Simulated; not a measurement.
Reaction (formal exchange of groups at the Se–C bond): `[SeH]C1OCS1` + `O[SiH]1CN1` → `O[Si]1([SeH])CN1` + `C1OCS1`

Computed with an electronic-structure code on PBE0-D4/def2-TZVP structures; ΔE is electronic, products minus reactants. CCSD(T)/CBS is the MP2 limit (def2-TZVPP, def2-QZVPP) plus CCSD(T) − MP2 in def2-TZVPP, frozen cores. Functionals use def2-TZVPP. For Se outer-core shells are correlated without core-valence functions, which leaves a few kJ/mol of doubt a bond. Scalar relativity is left out up to krypton. Each species was taken in one conformer, which may not be the lowest.

`[SeH]C1OCS1`:

Z-matrix (Å, degrees):
```
C
O 1 1.407
Se 1 1.962 2 115.8
S 1 1.818 2 94.6 3 115.8
H 1 1.090 2 111.7 3 -124.2
C 2 1.418 1 98.9 3 -109.1
H 3 1.472 1 94.8 2 -83.4
H 6 1.093 2 112.3 1 110.3
H 6 1.091 2 111.6 1 -124.4
```

`O[SiH]1CN1`:

Cartesian coordinates in Å:
```
O 1.596 0.746 1.157
Si 0.719 0.295 -0.143
C -0.637 -0.922 -0.209
N -0.953 0.555 -0.156
H 1.139 0.760 2.000
H 1.579 0.536 -1.314
H -1.013 -1.485 0.643
H -0.832 -1.428 -1.155
H -1.598 0.942 -0.824
```

`O[Si]1([SeH])CN1`:

Cartesian coordinates in Å:
```
O 0.097 1.977 -0.443
Si 0.311 0.383 -0.145
Se 2.536 -0.012 -0.118
C -1.052 -0.733 -0.576
N -0.644 -0.552 0.876
H 0.713 2.586 -0.031
H 2.335 -1.230 0.674
H -1.994 -0.267 -0.871
H -0.955 -1.751 -0.946
H -1.346 -0.402 1.581
```

`C1OCS1`:

Z-matrix (Å, degrees):
```
C
S 1 1.828
O 1 1.416 2 94.4
H 1 1.094 2 113.6 3 116.5
H 1 1.094 2 113.5 3 -116.4
C 2 1.828 1 72.2 3 0.4
H 6 1.093 2 113.6 1 -116.8
H 6 1.094 2 113.5 1 116.1
```

Q: Is it downhill or uphill in electronic energy at CCSD(T)/CBS, and by how much? (An estimate is asked.)

A: Computed: Downhill: ΔE = -21.7 kcal/mol.

Q: What do these levels give: PBE-D4, B2PLYP, CCSD/def2-TZVPP, CCSD(T)/def2-TZVPP, HF/def2-QZVPP, CCSD/CBS(def2)? (Estimate.)

A: Computed: PBE-D4 -20.4, B2PLYP -21.2, CCSD/def2-TZVPP -22.0, CCSD(T)/def2-TZVPP -21.3, HF/def2-QZVPP -24.4, CCSD/CBS(def2) -22.5 kcal/mol.

Largest T1 diagnostic among the species: 0.012.

From PBE to PBE0 (25 % exact exchange), in def2-TZVPP and without D4, ΔE moves by −2.0 kcal/mol. In def2-TZVPP, CCSD(T) changes the Hartree–Fock value by +3.2 kcal/mol (the triples alone add +0.7 kcal/mol) and MP2 changes it by +3.3 kcal/mol.

Wall times of runs on species here (8 to 10 atoms): PBE-D4/def2-TZVPP single point (4 runs), 1.6 to 2.9 s each on 2 to 4 threads; PBE0-D4/def2-TZVPP single point (4 runs), 1.7 to 4.2 s each on 2 to 4 threads; MP2/def2-QZVPP single point (4 runs), 13 to 29 s each on 2 to 4 threads; PBE0-D4/def2-TZVP relaxation (4 runs), 11 to 78 s each on 2 to 4 threads; PBE0-D4/def2-TZVP vibrational analysis (2 runs), 35 to 97 s each on 2 threads; CCSD(T)/def2-TZVPP single point (4 runs), 16 s to 4.5 min each on 2 to 4 threads. They ran on various Arm Neoverse and Intel Xeon processors. The hosts were shared, so the times are rough. The program was a development build.
